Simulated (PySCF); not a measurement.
## Core-level binding energies of Cu(NCMe)H

Species: Cu(NCMe)H, C2H4CuN (singlet state).
Geometry (PBE0-D3(BJ)/def2-SVP, Å), atoms numbered from 1 in this order:
```
atom  x, y, z in Å
Cu1   -0.011    0.007   -2.807
N2    -0.018   -0.005   -0.928
C3    -0.006   -0.004    0.228
C4     0.006   -0.005    1.675
H5     0.271    0.995    2.048
H6     0.745   -0.731    2.044
H7    -0.987   -0.278    2.059
H8     0.000    0.021   -4.318
```

Method: delta-SCF UKS SCAN, pcX-2 on the ionised atom (unc-x2c-TZVPall on a metal), pcseg-1 elsewhere, spin-free X2C in PySCF 2.14.0. Each binding energy is the total energy of the core-ionised species, with the hole localised on one atom, minus that of the ground state; both are solved self-consistently, so orbital relaxation is included.

Task: Give the core binding energies atom by atom.

Result: 
| atom(s) | bonded to | level | binding energy (eV) | 2p1/2 (eV) | above the level's lowest (eV) | count |
| --- | --- | --- | --- | --- | --- | --- |
| Cu1 | N and H | Cu 2p3/2 | 937.31 | 957.97 | 0.00 | 1 |
| N2 | C and Cu | N 1s | 406.33 | – | 0.00 | 1 |
| C3 | N and C | C 1s | 292.91 | – | 0.00 | 1 |
| C4 | C and 3 H | C 1s | 293.26 | – | +0.35 | 1 |

The listed C 1s values span 0.35 eV, from C3 (bonded to N and C) to C4 (bonded to C and 3 H).

Task: Which effective nuclear charge Zeff reproduces each element's mean 1s value in the hydrogen-like formula E = 13.606 eV × Zeff²?

Result: C (Z = 6): mean 293.1 eV, Zeff = 4.64, Z − Zeff = 1.36; N (Z = 7): mean 406.3 eV, Zeff = 5.46, Z − Zeff = 1.54. Means run over the listed sites, weighted by atom count.

Spin contamination (⟨S²⟩ against 0.75 for a pure doublet) is marked for N 1s of N2 (atom 2) (0.87) and C 1s of C3 (0.92), which makes these values less certain. For 2p shells one spin-free hole was relaxed; a mean-field spin–orbit operator and the ground-state splitting of the three 2p orbitals were then diagonalised within the shell. The shell's mean is (2 × 2p3/2 + 2p1/2)/3, and the degeneracies 2j + 1 give areas of 2:1. 2p1/2 minus 2p3/2 (ligand field included): Cu 20.65 eV. Satellites of the metal's 2p lines aren't described. Isolated species at its PBE0-D3(BJ)/def2-SVP geometry, gas phase. Metal 2p energies of this one-determinant scheme are less reliable than its 1s energies.

Cost: the PySCF run behind this (8 atoms in its input) took 24 s (wall time) on one thread (processor not recorded).
